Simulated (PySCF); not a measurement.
Two-component Hartree-Fock for Rf³⁺ (rutherfordium, charge +3)

Start: [Rn] 5f14 7s1; 7s1/2 filled at m_j = +1/2. Calculated with PySCF 2.14 in dyall-v2z (26s23p16d12f, 259 functions): generalised Hartree-Fock with the X2C-1e Hamiltonian and a Gaussian nucleus; one run each with spin-orbit coupling (SO) switched off, then screened by Boettger's factors.

```
spinor shell  electrons  ε, spin-free (eV)  ε, screened SO (eV)  weight of nominal j (screened SO)  rms radius, screened SO (bohr)
       1s1/2          2          -157976.7            -157794.6                              1.000                          0.0125
       2s1/2          2           -31259.1             -31200.4                              1.000                          0.0508
       2p1/2          2           -24758.2             -30206.3                              1.000                          0.0420
       2p3/2          4           -24758.2             -23029.6                              1.000                          0.0532
       3s1/2          2            -8314.3              -8295.0                              1.000                           0.130
       3p1/2          2            -6542.7              -7837.3                              1.000                           0.123
       3p3/2          4            -6542.7              -6115.7                              1.000                           0.145
       3d3/2          4            -5234.5              -5421.8                              1.000                           0.125
       3d5/2          6            -5234.5              -5099.1                              1.000                           0.131
       4s1/2          2            -2339.5              -2333.1                              1.000                           0.278
       4p1/2          2            -1756.9              -2116.9                              1.000                           0.276
       4p3/2          4            -1756.9              -1635.9                              1.000                           0.316
       4d3/2          4            -1251.7              -1300.7                              1.000                           0.311
       4d5/2          6            -1251.7              -1215.3                              1.000                           0.322
       4f5/2          6            -760.99              -771.69                              1.000                           0.304
       4f7/2          8            -760.99              -747.80                              1.000                           0.308
       5s1/2          2            -595.12              -593.29                              1.000                           0.561
       5p1/2          2            -404.58              -499.97                              1.000                           0.577
       5p3/2          4            -404.58              -372.43                              1.000                           0.662
       5d3/2          4            -223.94              -235.07                              1.000                           0.722
       5d5/2          6            -223.94              -215.40                              1.000                           0.751
       6s1/2          2            -119.35              -119.14                              1.000                            1.22
       6p1/2          2            -69.338              -87.039                              1.000                            1.33
       6p3/2          4            -69.338              -63.829                              1.000                            1.59
       5f5/2          6            -56.348              -57.774                              1.000                           0.992
       5f7/2          8            -56.348              -54.416                              1.000                            1.02
       7s1/2          1            -30.612              -30.654                              1.000                            2.99
```

```tsv
quantity	spin-free	screened SO
E (hartree)	-38454.93498	-38663.03090
M_J	1/2	1/2
⟨J²⟩	0.751	0.751
⟨L²⟩	0.000	0.771
⟨S²⟩	0.751	1.525
```

Each row is a mean over spinors that exchange with the open shell spreads, by up to 0.391 eV (6s1/2).

Breit and QED terms are absent; they matter most for the inner s and p1/2 levels.

Densities and radii are taken from the X2C orbitals without a picture-change correction, which distorts them close to the nucleus.

Without spin-orbit coupling the j labels of p, d and f shells carry no meaning; the spin-free column gives the mean over the occupied spinors of each nl shell.

Time and hardware: of two timed runs behind this, the shorter took 34 s of wall time and the longer 64 s, on 8 threads of Arm Neoverse V2. The hosts were shared with other jobs. Work shared with other runs, such as the integrals, isn't counted.
